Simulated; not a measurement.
Valence configurations of the berkelium ion Bk+ (all share [Rn]). Method: scalar-relativistic Kohn-Sham, BLYP, spin-polarised, spherical densities, finite nucleus; open shells are filled with parallel spins first (spin-orbit coupling, left out, can overturn this in heavy ions); Fermi nuclear charge, rms radius 5.82 fm (estimated from 0.836 A^(1/3) + 0.57 fm); computed with a radial shooting solver on a logarithmic mesh with Libxc functionals. Energies are relative to 5f9 7s1; eigenvalues in eV for spin up.

valence	E (eV)	moment (Bohr magnetons)	e(5f)	e(6d)	e(7p)	e(7s)
5f9 7s1	0.000	6	-10.953	-	-	-9.593
5f9 7p1	4.345	6	-12.531	-	-6.123	-
5f9 6d1	2.754	6	-9.954	-6.270	-	-
5f8 7s2	1.078	6	-16.529	-	-	-10.724
5f8 6d1 7p1	7.146	8	-16.625	-9.364	-6.490	-
5f6 6d1 7s2 7p1	24.347	8	-28.539	-13.753	-7.656	-13.725
5f7 6d2 7s1	6.803	10	-19.366	-9.464	-	-11.110
5f6 6d3 7s1	18.248	10	-23.500	-10.624	-	-11.679
5f8.5 6d0.5 7s1	0.936	7	-12.991	-7.568	-	-10.036
5f10	2.572	4	-6.435	-	-	-

NIST lists [Rn] 5f9 7s1 as the ground configuration; this level of theory agrees among the configurations tried. The energies are those of spherical high-spin densities, not of single terms.

Cost: 10 timed runs behind this needed 0.46 to 0.5 s of wall time each (median 0.48 s), on one thread (processor not recorded).
